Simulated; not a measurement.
Consider the cleavage of the Si–Sb bond: `[OH][SbH][SiH3]` + `CB(O)S` → `CB(S)O[SiH3]` + `[OH][SbH2]`.

Computed with an electronic-structure code on PBE0-D4/def2-TZVP structures; ΔE is electronic, products minus reactants. CCSD(T)/CBS adds triple-zeta CCSD(T) − MP2 to the extrapolated MP2 energy (def2 sets, frozen cores). Functionals use def2-TZVPP. HSE06 is defined as in plane-wave codes. def2 core potentials past Kr. For Sb outer-core shells are correlated without core-valence functions, which leaves a few kJ/mol of doubt a bond. One conformer a species, not always the lowest.

CCSD(T)/CBS gives -53.5 kJ/mol.

**Question.** Another level gave -39.9 kJ/mol. Which?
A. B2PLYP/def2-TZVPP
B. r2SCAN0/def2-TZVPP
C. HSE06/def2-TZVPP
D. PBE-D4/def2-TZVPP

**Answer.** C. HSE06 -39.9, PBE-D4 -34.9, B2PLYP -58.4, r2SCAN0 -52.0 kJ/mol.

Largest T1 diagnostic among the species: 0.014.

In def2-TZVPP, CCSD(T) changes the Hartree–Fock value by +19.2 kJ/mol (the triples alone add +2.8 kJ/mol) and MP2 changes it by +19.2 kJ/mol. At CCSD(T), def2-SVP lies +6.6 kJ/mol from the extrapolated value and def2-TZVPP −4.7 kJ/mol.

CCSD(T)/CBS has its own doubt, a few kJ/mol and more with outer-core shells, so smaller differences from it don't rank the levels.

Wall times of runs on species here (5 to 12 atoms): PBE-D4/def2-TZVPP single point (4 runs), 1.2 to 3.3 s each; PBE0-D4/def2-TZVP vibrational analysis (4 runs), 27 s to 3.1 min each. They ran on 2 to 4 threads of Arm Neoverse V1 (where recorded). Some hosts were shared, so the times are rough. The program was a development build.
